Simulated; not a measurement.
## Molecular dynamics of ClH₅OSi₂

Input:

```yaml
crystal:
  periodic: [false, false, false]
  atoms:
    - { symbol: Si, position_ang: [0.362626, 1.376025, 0.247631] }
    - { symbol: O, position_ang: [0.068213, -0.248644, 0.677015] }
    - { symbol: Si, position_ang: [-0.71624, -1.692005, -0.269636] }
    - { symbol: Cl, position_ang: [0.836509, -3.074034, -0.475499] }
    - { symbol: H, position_ang: [1.075535, 1.352779, -1.059248] }
    - { symbol: H, position_ang: [1.184111, 2.011853, 1.311048] }
    - { symbol: H, position_ang: [-0.940332, 2.087428, 0.117185] }
    - { symbol: H, position_ang: [-0.974165, -0.769126, 1.085903] }
    - { symbol: H, position_ang: [-0.807757, -1.090576, -1.6514] }
basis:
  gaussian: { orbitals: def2-SVP }
hamiltonian:
  xc: r2scan
  dispersion: d4
md:
  timestep: 0.5
  n_steps: 154
  ensemble: nve
  temperature: 100.0
  initial_velocities: maxwell_boltzmann
  seed: 12098
```

Launched with:

```bash
$ dft run input.yaml --threads 2 --pin off --max-ram 3072MiB --backend cpu --events-out ev --progress --plain --runs-dir out
```

It starts at the highest image of a converged band. Of that band: The profile has 2 maxima (images 3, 6) with wells between them (image 5): this band takes more than one step, which may be the mechanism or a detour left from its start path. Neighbouring images differ by up to 3.3 eV, so the band resolves the path poorly. A vibrational analysis at the climbing image gives one clearly imaginary mode, 1370i cm⁻¹: a first-order saddle point.

Output, in part (step lines, the closing report, with atoms numbered from 0):

```
md step     0: t =     0.00 fs  T =   100.0 K  F+E_penalty+E_count = -30392.57690217 eV  E_kin = 0.090482 eV  conserved = -30392.48642017 eV  (28 SCF iters)
md step     1: t =     0.50 fs  T =    99.5 K  F+E_penalty+E_count = -30392.57639989 eV  E_kin = 0.089987 eV  conserved = -30392.48641244 eV  (31 SCF iters)
md step     2: t =     1.00 fs  T =    98.0 K  F+E_penalty+E_count = -30392.57503633 eV  E_kin = 0.088645 eV  conserved = -30392.48639176 eV  (31 SCF iters)
md step     3: t =     1.50 fs  T =    95.9 K  F+E_penalty+E_count = -30392.57313836 eV  E_kin = 0.086777 eV  conserved = -30392.48636153 eV  (32 SCF iters)
md step     4: t =     2.00 fs  T =    93.8 K  F+E_penalty+E_count = -30392.57118670 eV  E_kin = 0.084860 eV  conserved = -30392.48632681 eV  (32 SCF iters)
md step     5: t =     2.50 fs  T =    92.2 K  F+E_penalty+E_count = -30392.56974249 eV  E_kin = 0.083451 eV  conserved = -30392.48629148 eV  (31 SCF iters)
md step     6: t =     3.00 fs  T =    91.9 K  F+E_penalty+E_count = -30392.56937309 eV  E_kin = 0.083113 eV  conserved = -30392.48626057 eV  (30 SCF iters)
md step     7: t =     3.50 fs  T =    93.2 K  F+E_penalty+E_count = -30392.57057920 eV  E_kin = 0.084342 eV  conserved = -30392.48623752 eV  (30 SCF iters)
[... lines left out ...]
Total energy: -30392.82800152 eV, -1116.9158280573 hartree
Atom 0 at     0.522876     1.355274     0.203130 Å, force     0.358108    -0.523499    -0.591819 eV/Å
Atom 1 at     0.028474    -0.000035     1.090829 Å, force     0.003038    -0.895625    -0.163920 eV/Å
Atom 2 at    -1.032197    -2.055513    -0.474909 Å, force     0.170624     0.404642    -0.127591 eV/Å
Atom 3 at     0.910253    -2.874955    -0.454424 Å, force     0.427605    -0.423072     0.457244 eV/Å
Atom 4 at     1.336991     1.027257    -1.043910 Å, force    -0.184959    -0.074121     0.565025 eV/Å
Atom 5 at     1.272824     2.327627     1.020822 Å, force     0.206599     0.040355     0.303336 eV/Å
Atom 6 at    -0.704367     2.018068    -0.268008 Å, force    -0.349526    -0.010921     0.051250 eV/Å
Atom 7 at     0.549066    -0.767212     1.427393 Å, force    -0.070924     1.093977    -0.427318 eV/Å
Atom 8 at    -0.541534    -1.254386    -1.682798 Å, force    -0.560564     0.388264    -0.066207 eV/Å
Dipole moment:     0.075298     0.230375     0.106799 e Å
```

The steps, from the saved trajectory:

```csv
time (fs),T (K),potential energy less start (eV),conserved less start (meV/atom)
0.0,100,0.000,0.00
2.5,92,0.007,0.01
5.0,111,-0.010,0.02
7.5,185,-0.077,0.01
10.0,288,-0.170,0.01
12.5,468,-0.333,-0.03
15.0,598,-0.451,-0.05
17.5,652,-0.499,-0.05
20.0,649,-0.497,-0.01
22.5,646,-0.495,-0.04
25.0,656,-0.503,0.01
27.5,747,-0.586,-0.06
30.0,743,-0.582,-0.02
32.5,656,-0.503,-0.01
35.0,603,-0.455,0.00
37.5,612,-0.463,0.00
40.0,639,-0.488,-0.03
42.5,652,-0.500,0.00
45.0,669,-0.515,-0.07
47.5,570,-0.425,0.01
50.0,452,-0.319,-0.02
52.5,343,-0.219,0.02
55.0,332,-0.210,0.01
57.5,412,-0.283,-0.03
60.0,461,-0.327,-0.01
62.5,494,-0.357,-0.04
65.0,469,-0.334,0.00
67.5,413,-0.283,-0.04
70.0,329,-0.207,0.03
72.5,323,-0.202,-0.03
75.0,336,-0.214,-0.01
```

All steps were run. The conserved energy stayed within 0.078 meV per atom of its start (net change -0.0032 meV per atom), so the integration is sound. The kinetic energy rose, since the run started high on the potential surface and went downhill. It ends in pieces (ClHSi + H4OSi), so much of that is their flight and rotation, not heat. A run of 0.077 ps of so small a system gives no equilibrium averages. The orbitals stay closed-shell, which can raise the energy where a bond breaks towards radicals; this wasn't checked here.

Between its relaxed ends the band would form O2–H8 and break Si3–H8. These pairs go: O2–H8 1.23 → 0.99 Å, Si3–H8 1.66 → 2.79 Å. In the last frame they stand as after the step (other bonds may differ from the relaxed reactants and products). Also parted: O2–Si3 1.90 → 2.79 Å. It ends as ClHSi + H4OSi. Pairs count as bonded within 1.25 times the sum of covalent radii (0.12 Å more for H–H).

Last frame:

```xyz
9
Properties=species:S:1:pos:R:3
Si 0.523 1.355 0.203
O 0.029 0.000 1.091
Si -1.032 -2.055 -0.475
Cl 0.910 -2.875 -0.454
H 1.337 1.027 -1.044
H 1.273 2.328 1.021
H -0.704 2.018 -0.268
H 0.549 -0.767 1.427
H -0.541 -1.254 -1.683
```

Time of the run: 7.1 min on 2 threads of AMD EPYC 7R43 64-Core Processor (Zen 3), on a shared host, peak memory 0.16 GiB.
